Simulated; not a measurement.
Results of a calculation; reference values are marked as such.
Species: Ni2+. Configuration: [Ar] 3d8.

Level of theory: scalar-relativistic Kohn-Sham, PBE, spin-polarised, spherical densities, point nucleus; open shells are filled with parallel spins first (a radial shooting solver on a logarithmic mesh with Libxc functionals).

Energy parts (eV):
total: -41350.278
kinetic: 41925.491
electron-nucleus: -98741.655
Hartree: 17176.483
exchange-correlation: -1710.597

Orbitals (lengths in bohr, moments of r in powers of bohr; <r^-3> diverges for s and p1/2; r(max) is where P^2 peaks; r(90%) holds 90 % of the orbital's charge):
orbital,occ.,eigenvalue (eV),<r^-3>,r(90%),r(max)
1s up,1,-8231.938,-,0.0966,0.03540
1s down,1,-8231.942,-,0.0966,0.03540
2s up,1,-1001.606,-,0.379,0.2046
2s down,1,-1000.497,-,0.379,0.2045
2p up,3,-864.3624,623.9,0.352,0.1648
2p down,3,-863.5289,624.8,0.352,0.1648
3s up,1,-131.7519,-,1.11,0.6396
3s down,1,-129.4757,-,1.11,0.6401
3p up,3,-92.0845,79.41,1.20,0.6472
3p down,3,-89.8524,78.79,1.21,0.6480
3d up,5,-29.2823,7.208,1.66,0.6292
3d down,3,-27.2279,7.023,1.71,0.6331

The highest occupied level is 3d down at -27.228 eV. The density falls to 0.001 e/bohr^3 at r = 2.97 bohr. Summed over all electrons, <r^2> = 15.86 bohr^2, which gives a Langevin (diamagnetic) susceptibility term of -12.6 x 10^-6 cm^3/mol. For comparison, the ionisation energy in NIST's Atomic Spectra Database is 35.19 eV (measured). In exact Kohn-Sham theory the highest level is minus the ionisation energy, but local and semilocal functionals leave it too shallow, through self-interaction and a potential that decays too fast; potentials with the right tail come closer.

The calculation behind this needed 0.21 s of wall time on one thread (processor not recorded).
